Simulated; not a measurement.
Correlation energies from several functionals, in hartree. Species: Bi4+ [Xe] 4f14 5d10 6s1; Bi3+ [Hg]; Og [Rn] 5f14 6d10 7s2 7p6. All-electron calculation, non-relativistic Kohn-Sham, PBE, spin-polarised, spherical densities, point nucleus. Program: a radial shooting solver on a logarithmic mesh with Libxc functionals. Every spin shell is full or empty, so the densities are truly spherical. Functionals are evaluated on that one density, not self-consistently.

functional     Bi4+     Bi3+       Og
PW92        -8.4690  -8.5235  -12.886
VWN5        -8.5036  -8.5580  -12.934
PZ          -8.4762  -8.5314  -12.908
Chachiyo    -8.3800  -8.4332  -12.761
PBEsol      -5.5682  -5.6067  -8.7232
LYP         -4.3760  -4.4178  -6.5808
P86         -5.5890  -5.6298  -8.7845
AM05        -7.9916  -8.0394  -12.236
OP (B88)    -4.3045  -4.3378  -6.4979
TPSS        -4.9777  -5.0110  -7.8527
revTPSS     -5.0148  -5.0505  -7.9072
SCAN        -4.9930  -5.0389  -7.9069
r2SCAN      -5.0075  -5.0548  -7.9113
B95         -6.2135  -6.2499  -9.8547

Cost: 3 timed runs behind this needed 0.41 to 0.55 s of wall time each, on one thread (processor not recorded).
